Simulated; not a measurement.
Species: the aluminium ion Al11+. Configuration: [He]. All-electron calculation, Dirac Kohn-Sham, exchange-only PBE, spin-unpolarised, spherical densities, point nucleus. Program: a radial shooting solver on a logarithmic mesh with Libxc functionals.

Normalised radial functions P(r) = r R(r) (large component), r in bohr:

```
   r/bohr * 1s1/2 (the largest magnitude, 2.61, reaches the edge; | marks zero)
 0.007075 |            *
 0.007665 |             *
 0.008237 |             *
 0.008923 |              *
 0.009589 |               *
  0.01039 |                 *
  0.01116 |                  *
  0.01209 |                   *
    0.013 |                    *
  0.01408 |                      *
  0.01513 |                       *
  0.01639 |                         *
  0.01761 |                          *
  0.01908 |                            *
  0.02067 |                              *
  0.02221 |                               *
  0.02406 |                                 *
  0.02586 |                                   *
  0.02801 |                                     *
   0.0301 |                                      *
  0.03261 |                                        *
  0.03505 |                                          *
  0.03796 |                                            *
   0.0408 |                                              *
   0.0442 |                                               *
   0.0475 |                                                 *
  0.05145 |                                                  *
  0.05529 |                                                   *
   0.0599 |                                                    *
  0.06437 |                                                     *
  0.06973 |                                                      *
  0.07494 |                                                      *
  0.08118 |                                                      *
  0.08724 |                                                      *
   0.0945 |                                                     *
   0.1024 |                                                    *
     0.11 |                                                   *
   0.1192 |                                                 *
   0.1281 |                                               *
   0.1387 |                                            *
   0.1491 |                                          *
   0.1615 |                                       *
   0.1736 |                                   *
    0.188 |                                *
   0.2021 |                             *
   0.2189 |                         *
   0.2352 |                      *
   0.2548 |                  *
   0.2739 |               *
   0.2967 |            *
   0.3188 |          *
   0.3454 |        *
   0.3712 |      *
   0.4021 |    *
   0.4321 |   *
   0.4681 |  *
```

1s1/2: eigenvalue -2006.6 eV, 0 radial nodes, <r> = 0.119 bohr, 90 % of the charge inside 0.212 bohr.

Run time: the calculation behind this needed 0.02 s of wall time on one thread (processor not recorded).
